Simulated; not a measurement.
Consider the redistribution: `C[SiH](O)[SiH](O)O` + `OC1(O)CB1F` → `C[SiH](O)[Si](O)(O)O` + `OC1CB1F`.

Computed with an electronic-structure code on PBE0-D4/def2-TZVP structures; ΔE is electronic, products minus reactants. CCSD(T)/CBS is the MP2 limit (def2-TZVPP, def2-QZVPP) plus CCSD(T) − MP2 in def2-TZVPP, frozen cores. Functionals use def2-TZVPP. Each species was taken in one conformer, which may not be the lowest.

```csv
level,ΔE (kJ/mol)
r2SCAN-D4,-181.0
HF/def2-TZVPP,-185.4
HF/CBS(def2),-187.0
MP2/CBS(def2),-191.2
```

(1) What does CCSD(T)/CBS give? (Estimate.)

Largest T1 diagnostic among the species: 0.013.

## Answers

(1) The calculation gave: -184.1 kJ/mol. The listed levels differ from it by 3.1, -1.3, -2.9, -7.1 kJ/mol.

From PBE to PBE0 (25 % exact exchange), in def2-TZVPP and without D4, ΔE moves by −6.9 kJ/mol.

CCSD(T)/CBS has its own doubt, a few kJ/mol and more with outer-core shells, so smaller differences from it don't rank the levels.

Wall times of runs on species here: PBE0-D4/def2-TZVP vibrational analysis (2 runs), 1.8 to 2.4 min each. They ran on 2 to 4 threads of Arm Neoverse V1 (where recorded). Some shared hosts; development build.
